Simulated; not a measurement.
The calcium ion Ca3+, configuration [He] 2s2 2p5.75 3s2 3p5 4f0.25 (fractional occupations, a model configuration).

All-electron calculation, Dirac Kohn-Sham, Wu-Cohen GGA, spin-unpolarised, spherical densities, point nucleus; open shells are shared between the two j in proportion to 2j + 1. Program: a radial shooting solver on a logarithmic mesh with Libxc functionals.

Energy parts (eV):
total: -18342.838
kinetic: 18489.751
electron-nucleus: -42919.297
Hartree: 7018.938
exchange-correlation: -932.230

Orbitals (lengths in bohr, moments of r in powers of bohr; <r^-3> diverges for s and p1/2):
1s1/2: occ. 2; eigenvalue (eV) -4000.141; <r^4> 0.0001627
2s1/2: occ. 2; eigenvalue (eV) -460.5060; <r^4> 0.04291
2p1/2: occ. 1.91667; eigenvalue (eV) -384.6836; <r^4> 0.03491
2p3/2: occ. 3.83333; eigenvalue (eV) -380.9386; <r^-3> 186.9; <r^4> 0.03584
3s1/2: occ. 2; eigenvalue (eV) -83.2861; <r^4> 3.114
3p1/2: occ. 1.66667; eigenvalue (eV) -63.7801; <r^4> 4.308
3p3/2: occ. 3.33333; eigenvalue (eV) -63.3289; <r^-3> 22.66; <r^4> 4.396
3d3/2: occ. 0; eigenvalue (eV) -34.1606; <r^-3> 1.853; <r^4> 10.50
3d5/2: occ. 0; eigenvalue (eV) -34.1209; <r^-3> 1.839; <r^4> 10.55
4s1/2: occ. 0; eigenvalue (eV) -25.2788; <r^4> 117.3
4p1/2: occ. 0; eigenvalue (eV) -20.5226; <r^4> 194.5
4p3/2: occ. 0; eigenvalue (eV) -20.4474; <r^-3> 3.777; <r^4> 197.3
4f5/2: occ. 0.107143; eigenvalue (eV) -10.0278; <r^-3> 0.02228; <r^4> 1041
4f7/2: occ. 0.142857; eigenvalue (eV) -10.0275; <r^-3> 0.02227; <r^4> 1042

The highest occupied level is 4f7/2 at -10.027 eV. The configuration is held as typed, so some empty levels lie below it. The density falls to 0.001 e/bohr^3 at r = 2.87 bohr.

Time and hardware: the run behind this took 0.23 s (wall time) on one thread (processor not recorded).
